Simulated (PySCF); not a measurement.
Order these species by their calculated properties.

Each SMILES stands for a single optimised conformer of the isolated species, non-relativistic unless stated; the electronic structure was computed with PySCF and density fitting.

The conformers computed, where there is a choice (atom-mapped SMILES and torsion angles):
- `[CH3:1][CH2:2][CH2:3][SiH2:4][SiH:5]([SiH3:6])[SiH3:7]`: C1–C2–C3–Si4 179°, C2–C3–Si4–Si5 -179°, C3–Si4–Si5–Si6 61°
- `[SiH3:1][CH2:2][SiH2:3][CH2:4][SiH2:5][CH2:6][SiH3:7]`: Si1–C2–Si3–C4 58°, C2–Si3–C4–Si5 179°, Si3–C4–Si5–C6 -63°, C4–Si5–C6–Si7 -177°
- `[CH3:1][CH:2]([CH3:3])[Si:4]([SiH3:5])([SiH3:6])[SiH3:7]`: C1–C2–Si4–Si5 63°
- `[CH3:1][Si@@H:2]([CH2:3][SiH3:4])[CH:5]([SiH3:6])[SiH3:7]`: C1–Si2–C3–Si4 -55°, C1–Si2–C5–Si6 -47°
- `[CH3:1][SiH2:2][C@H:3]([SiH3:4])[SiH2:5][CH2:6][SiH3:7]`: C1–Si2–C3–Si4 65°, Si2–C3–Si5–C6 -56°, C3–Si5–C6–Si7 -56°
- `[CH3:1][S:2][c:3]1[cH:4][cH:5][n+:6]([GaH3-:7])[cH:8][cH:9]1`: C1–S2–C3–C4 -89°
- `[CH3:1][N+:2]([CH3:3])([CH3:4])[AlH2-:5][CH2:6][SiH3:7]`: C1–N2–Al5–C6 169°, N2–Al5–C6–Si7 53°

**Question.** Rank by static isotropic polarisability, lowest first (wB97X-D/def2-SVPD at PBE0-D3(BJ)/def2-SVP geometries).
A. `[SiH3]C[SiH2]C[SiH2]C[SiH3]`
B. `C[Si@@H](C[SiH3])C([SiH3])[SiH3]`
C. `CC(C)[Si]([SiH3])([SiH3])[SiH3]`
D. `CCC[SiH2][SiH]([SiH3])[SiH3]`

**Answer.** B (144.2 au), A (147.1 au), C (158.1 au), D (161.0 au).

**Question.** Rank by electronic spatial extent ⟨r²⟩ about the centre of nuclear charge, lowest first (wB97X-D/def2-SVPD at PBE0-D3(BJ)/def2-SVP geometries).
A. `CC(C)[Si]([SiH3])([SiH3])[SiH3]`
B. `C[SiH2][C@H]([SiH3])[SiH2]C[SiH3]`
C. `[SiH3]C[SiH2]C[SiH2]C[SiH3]`
D. `CCC[SiH2][SiH]([SiH3])[SiH3]`
E. `C[Si@@H](C[SiH3])C([SiH3])[SiH3]`

**Answer.** A (2010 bohr²), B (2211 bohr²), E (2250 bohr²), D (2945 bohr²), C (3402 bohr²).

**Question.** By how much do the two ends of that ranking differ?

**Answer.** By 1392 bohr², between `[SiH3]C[SiH2]C[SiH2]C[SiH3]` and `CC(C)[Si]([SiH3])([SiH3])[SiH3]`.

**Question.** Rank by dipole moment, lowest first (wB97X-D/def2-SVPD at PBE0-D3(BJ)/def2-SVP geometries).
A. `[SiH3]C[SiH2]C[SiH2]C[SiH3]`
B. `C[SiH2][C@H]([SiH3])[SiH2]C[SiH3]`
C. `C[Si@@H](C[SiH3])C([SiH3])[SiH3]`
D. `CC(C)[Si]([SiH3])([SiH3])[SiH3]`

**Answer.** C (0.72 D), B (0.96 D), D (1.21 D), A (1.75 D).

**Question.** Give the two extremes of that set in atomic units.

**Answer.** `C[Si@@H](C[SiH3])C([SiH3])[SiH3]`: 0.28 au; `[SiH3]C[SiH2]C[SiH2]C[SiH3]`: 0.69 au.

**Question.** Rank by lowest singlet excitation, lowest first (TDDFT wB97X-D/def2-SVPD at PBE0-D3(BJ)/def2-SVP geometries).
A. `[SiH3]C([SiH3])[Si@H](C[SiH3])C`
B. `[SiH3]C[SiH2]C[SiH2]C[SiH3]`
C. `[SiH]([SiH3])([SiH3])[SiH2]CCC`
D. `[SiH3][Si]([SiH3])([SiH3])C(C)C`

**Answer.** D (6.49 eV), C (6.64 eV), A (7.89 eV), B (8.01 eV).

**Question.** Give the two extremes of that set as wavelengths.

**Answer.** `CC(C)[Si]([SiH3])([SiH3])[SiH3]`: 191 nm; `[SiH3]C[SiH2]C[SiH2]C[SiH3]`: 155 nm.

**Question.** Rank by smallest rotational constant, highest first (PBE0-D3(BJ)/def2-SVP).
A. `C[N+](C)(C)[AlH2-][CH2][SiH3]`
B. `CSc1cc[n+]([GaH3-])cc1`
C. `C[Si@@H](C[SiH3])C([SiH3])[SiH3]`
D. `C([Si]([SiH3])([SiH3])[SiH3])(C)C`

**Answer.** A (0.879 GHz), D (0.798 GHz), C (0.556 GHz), B (0.332 GHz).

**Question.** Give the two extremes of that set in cm⁻¹.

**Answer.** `CSc1cc[n+]([GaH3-])cc1`: 0.0111 cm⁻¹; `C[N+](C)(C)[AlH2-][CH2][SiH3]`: 0.0293 cm⁻¹.

Wall-clock times: PBE0-D3(BJ)/def2-SVP geometry optimisation (4 runs, 19 to 23 atoms), 3.9 to 9.6 min each; TDDFT wB97X-D/def2-SVPD (5 runs, 23 atoms), 8.2 to 21 min each. They ran on one thread of various Arm Neoverse and Intel Xeon processors. The times give a sense of scale, and aren't a controlled comparison. The hosts were shared with other jobs.
